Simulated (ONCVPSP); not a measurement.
## Which change was made? (Pu, ONCV)

Pu (Z = 94), optimised norm-conserving Vanderbilt (ONCV), made with ONCVPSP 4.0.1 (LDA (Perdew-Wang 92), scalar-relativistic). Core [Xe] 4f14 5d10, reference 5f6 6s2 6p6 7s2. Waves: 6s+7s: rc 2.35 bohr, ncon 4, nbas 8, qcut 5.2 1/bohr, 2 projectors; 6p: rc 2.55 bohr, ncon 3, nbas 6, qcut 4.6 1/bohr, 2 projectors, debl 2.3 Ha; d scattering state at 0.13 Ha: rc 2.45 bohr, ncon 3, nbas 7, qcut 3.7 1/bohr, 2 projectors, debl 1.2 Ha; 5f: rc 1.60 bohr, ncon 4, nbas 8, qcut 12.3 1/bohr, 2 projectors, debl 1.9 Ha. Local part: polynomial inside 1.15 bohr (lpopt 5, dvloc0 1 Ha). Core correction: Teter function, fcfact 3.5, rcfact 1.65.

In the d channel the program set the typed energies aside and used 0.050, 1.250 Ha.

Cutoffs, loose and tight: the cutoffs (Ha) at which the residual kinetic energy of the hardest occupied pseudo-wave falls to 1 and 0.1 mHa per electron. They do not see the model core or the augmentation charge, which bear on the density cutoff. Test errors are all-electron minus pseudo excitation energies from the reference, over the configurations 5f6 6s2 6p6 7s1; 5f6 6s2 6p6 7s0; 5f5 6s2 6p6 7s0; 5f5 6s2 6p6 6d1 7s2; variants that change the core or the reference have their own tests. The largest error is taken over the tests solved by every variant that gives reliable tests at all, those not shown here included: 5f5 6s2 6p6 6d1 7s2; 5f6 6s2 6p6 7s0; 5f6 6s2 6p6 7s1.

The base gives: outcome: generated, projector energies reset by the program; cutoff, loose: 50 Ha; cutoff, tight: 57 Ha; bound ghosts: s, p; GHOST(+) flags above zero: d; largest test error (meV): +43.

(1) After one change the result is: outcome: failed: ERROR pspot: first pseudo wave function has node, program will stop. Which change was it?
A. local potential polynomial inside 1.55 bohr (lpopt 4, dvloc0 4 Ha)
B. p: debl 4.45
C. s: qcut 7.7; p: qcut 6.8; d: qcut 5.5; f: qcut 18.2

## Answers

(1) C. The others give: p: debl 4.45 → outcome: generated, projector energies reset by the program; cutoff, loose: 50 Ha; cutoff, tight: 57 Ha; bound ghosts: s; GHOST(+) flags above zero: p, d; largest test error (meV): +39 | local potential polynomial inside 1.55 bohr (lpopt 4, dvloc0 4 Ha) → outcome: generated, projector energies reset by the program; cutoff, loose: 50 Ha; cutoff, tight: 57 Ha; bound ghosts: none; GHOST(+) flags above zero: s; largest test error (meV): +38.

Cost: 4 timed runs behind this (1 unconverged or failed) lasted 0.46 to 12 s of wall time each, on one thread (processor not recorded).
